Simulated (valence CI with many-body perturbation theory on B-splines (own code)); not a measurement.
Valence orbitals of Pa20+

Level of theory: configuration interaction combined with many-body perturbation theory (CI+MBPT): three valence electrons over a frozen Dirac-Fock core [Xe] 4f14, a basis of 9 s, 9 p, 10 d, 8 f, 5 g, 3 h, 1 i functions for each j, with the one-electron correlation potential Σ1 (screened to all orders), the two-electron term Σ2, the three-electron term Σ3, Breit, model QED; selected single and double excitations, second order for the rest (own B-spline code, finite nucleus).

No measured spectrum was set against this ion. As an estimate, terms of the open shell hold to 2 to 4 % of their energy, and close levels can change places. Only levels of the ground parity were solved; by the run's estimate the other parity begins above the list, which can be wrong where configurations are misplaced.

These are the spectroscopic orbitals of the CI (the correlating ones are not listed), shaped by the core and the other valence electrons. h is the expectation value of the core's Dirac-Fock operator, without the valence repulsion; Σ1 is computed up to l = 3 at one energy for each symmetry, that of its lowest orbital but kept below the first core excitation, so for empty shells it is not the orbital's own correlation shift; Breit and QED include the response of the core.

| Orbital | h (hartree) | Σ1 (cm⁻¹) | Breit (cm⁻¹) | QED (cm⁻¹) | ⟨r⟩ (bohr) |
| --- | --- | --- | --- | --- | --- |
| 6s1/2 | -15.409 | -14245 | 2093 | 1868 | 1.183 |
| 7s1/2 | -9.8899 | -5335 | 1072 | 949 | 1.839 |
| 8s1/2 | -6.912 | -2726 | 613 | 549 | 2.637 |
| 6p1/2 | -14.353 | -12842 | 3200 | 133 | 1.236 |
| 7p1/2 | -9.3332 | -5184 | 1685 | 71.2 | 1.913 |
| 8p1/2 | -6.5808 | -2728 | 974 | 42.4 | 2.734 |
| 6p3/2 | -13.501 | -9880 | 1523 | 240 | 1.321 |
| 7p3/2 | -8.8878 | -4264 | 829 | 131 | 2.013 |
| 8p3/2 | -6.3166 | -2311 | 567 | 78.8 | 2.851 |
| 5d3/2 | -20.043 | -18383 | 2583 | -452 | 0.7938 |
| 6d3/2 | -11.831 | -7817 | 1105 | -136 | 1.423 |
| 7d3/2 | -7.9782 | -3809 | 605 | -71.6 | 2.168 |
| 5d5/2 | -19.668 | -17177 | 1317 | -251 | 0.8117 |
| 6d5/2 | -11.667 | -7701 | 626 | -61.5 | 1.445 |
| 7d5/2 | -7.889 | -3784 | 358 | -31.4 | 2.194 |
| 5f5/2 | -15.169 | -28490 | 64.5 | -309 | 0.9272 |
| 6f5/2 | -9.6843 | -8365 | 112 | -122 | 1.627 |
| 5f7/2 | -15.092 | -25501 | -416 | -247 | 0.9345 |
| 6f7/2 | -9.6433 | -7949 | -113 | -94.8 | 1.636 |
| 5g7/2 | -11.265 |  | -317 | -104 | 1.118 |
| 5g9/2 | -11.265 |  | -410 | -96.8 | 1.119 |

Among the shells of the start configuration 5d3, Σ1 is largest in size for 5d3/2, where it is 0.42 % of h.

Lowest root of each symmetry, sizes in configuration state functions:

| J | Parity | Roots | Reference | Variational | Second order | Change by selected CI (cm⁻¹) | Change by second order (cm⁻¹) |
| --- | --- | --- | --- | --- | --- | --- | --- |
| 1/2 | even | 2 | 40 | 3308 | 9731 | -2183 | -2 |
| 3/2 | even | 5 | 71 | 6403 | 26951 | -2231 | -2 |
| 5/2 | even | 5 | 85 | 7857 | 35744 | -1501 | -2 |
| 7/2 | even | 3 | 80 | 7425 | 25968 | -2020 | -3 |
| 9/2 | even | 3 | 68 | 6656 | 28605 | -2226 | -4 |
| 11/2 | even | 1 | 44 | 4666 | 21246 | -2391 | -4 |

The calculation behind this took 84 s on one thread of AMD EPYC 7B13 (Zen 3). The host was shared with other jobs.
